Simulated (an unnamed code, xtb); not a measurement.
# Two structures of CH3FMgS

Structure X: `C[S][Mg][F]`, a singlet. Structure Y: a singlet given by its coordinates. Both are isolated molecules in the gas phase, relaxed with PBE-D3(BJ)/def2-SVP.

X (Å):

```yaml
atoms:
  - { symbol: C, position_ang: [1.2557, -0.2775, 0.7793] }
  - { symbol: F, position_ang: [-2.9729, 1.9025, -0.0830] }
  - { symbol: Mg, position_ang: [-1.5761, 0.8444, -0.3568] }
  - { symbol: S, position_ang: [0.2301, -0.5403, -0.7385] }
  - { symbol: H, position_ang: [1.5979, 0.7707, 0.8796] }
  - { symbol: H, position_ang: [2.1507, -0.9190, 0.6668] }
  - { symbol: H, position_ang: [0.7287, -0.5866, 1.7025] }
```

Y (Å):

```xyz
7

C    -0.4863    3.0921    1.3599
F    -3.2702    0.4389    1.6303
Mg   -1.9664    1.6454    1.5372
S     0.7779    1.8664    2.0413
H    -0.0868    3.5750    0.4472
H    -0.5289    3.8722    2.1492
H     0.9211    1.1140    0.9115
```

Close contacts (Å): C1–Mg3 2.08, C1–S4 1.89, F2–Mg3 1.78, Mg3–S4 2.80, C1–H5 1.11, C1–H6 1.11, S4–H7 1.36.

Estimate E(Y) − E(X) at the level CCSD(T)/def2-TZVP.

Calculated at CCSD(T)/def2-TZVP: E(Y) − E(X) = +29.0 kcal/mol, so structure X lies lower.

Level by level:

| level | geometry | E(Y) − E(X) (kcal/mol) | departure from the last row (kcal/mol) | job, with rough time for the two |
| --- | --- | --- | --- | --- |
| PBE-D3(BJ)/def2-SVP | PBE-D3(BJ)/def2-SVP | +27.8 | −1.1 | optimisation, 2.2 min |
| HF/def2-TZVP | PBE-D3(BJ)/def2-SVP | +32.9 | +3.9 | part of the CCSD(T) run |
| MP2/def2-TZVP | PBE-D3(BJ)/def2-SVP | +29.7 | +0.7 | part of the CCSD(T) run |
| CCSD(T)/def2-TZVP | PBE-D3(BJ)/def2-SVP | +29.0 |  | single point, 3.4 min |

None of the levels shown reverses the order. The largest departure from CCSD(T)/def2-TZVP is that of HF/def2-TZVP, 3.9 kcal/mol. Levels run at GFN2-xTB geometries aren't shown.

With harmonic frequencies from PBE-D3(BJ)/def2-SVP (ideal gas, rigid rotor, one conformer each, 298.15 K, 1 atm): the zero-point term adds −2.2 kcal/mol; ΔH is +26.8 and ΔG +27.2 kcal/mol.

The correlated steps freeze 8 core orbitals; the last core shell of Mg is correlated, in a basis made for valence electrons. Mirror images aren't counted in ΔG. Run with the unnamed code; the last row on 1 thread of Intel(R) Xeon(R) Processor @ 2.50GHz (Skylake/Cascade Lake) on a shared host.

Run times: on one thread of Intel Xeon at 2.5 GHz (Skylake/Cascade Lake). The machines were shared, and the unnamed code was a development build.
